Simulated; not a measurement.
The neptunium ion Np91+, 2 electrons, occupied as [He].

Calculated with a radial shooting solver on a logarithmic mesh with Libxc functionals: Dirac Kohn-Sham, exchange-only PBE, spin-unpolarised, spherical densities, finite nucleus; Fermi nuclear charge, rms radius 5.7436 fm.

Energy parts (hartree):
| part | energy |
|---|---|
| total | -9885.8266 |
| kinetic | 13341.9543 |
| electron-nucleus | -23299.2117 |
| Hartree | 143.7273 |
| exchange | -72.2966 |

Orbitals (lengths in bohr, moments of r in powers of bohr; r(max) is where P^2 peaks):
orbital,occ.,eigenvalue (hartree),r(max),small-component weight
1s1/2,2,-4880.709,0.007950,1.31e-01

The highest occupied level is 1s1/2 at -132811 eV. Summed over all electrons, <r^2> = 0.0005027 bohr^2, which gives a Langevin (diamagnetic) susceptibility term of -0.000398 x 10^-6 cm^3/mol. The density falls to 0.001 e/bohr^3 at r = 0.10 bohr. For comparison, the ionisation energy in NIST's Atomic Spectra Database is 132911 eV (theoretical). In exact Kohn-Sham theory the highest level is minus the ionisation energy; the functional's error, spin-orbit coupling or QED terms that a run lacks, the filling of open shells and the uncertainty of a tabulated value can all part the two.

The run behind this took 0.01 s on one thread (processor not recorded).
